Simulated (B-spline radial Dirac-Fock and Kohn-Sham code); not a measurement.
**Binding energies of C⁺**

System: C⁺, [He] 2s2 2p1, inside a Watson sphere of charge -1 and radius 2.4 Å (a model of the Madelung potential; inside it an electron's potential energy is raised by 6.0 eV); nuclear rms radius 2.4702 fm (A = 12).

Input of the calculation (task.json; shells as n, l, electrons):

```json
{"items": [{
  "Z": 6,
  "q": 1,
  "cfg": [[1, 0, 2], [2, 0, 2], [2, 1, 1]],
  "A": 12,
  "rrms": 2.4702,
  "watson": [-1, 2.4],
  "do": ["binding"]
}]}
```

Command: `python xray_run.py task.json out`

Model: relaxed Dirac-Fock hole states (ΔSCF) with Breit and QED corrections and a finite nucleus. Program: a radial atomic solver. Correlation energy is missing from these numbers. Energies are counted from the vacuum level.

All terms are in eV, carry their sign (relaxation lowers the binding energy) and add up to the binding energy; ⟨r⟩ is the mean radius of the orbital in the initial state.

```csv
subshell,−ε (Koopmans),relaxation,Gaunt,retardation,self-energy,vacuum polarisation,binding energy,⟨r⟩ (bohr)
1s,317.9,-8.10,-0.07,0.00,-0.02,0.00,309.7,0.268
2s,25.42,-0.75,0.00,0.00,0.00,0.00,24.67,1.475
2p,18.62,-0.57,0.00,0.00,0.00,0.00,18.04,1.473
```
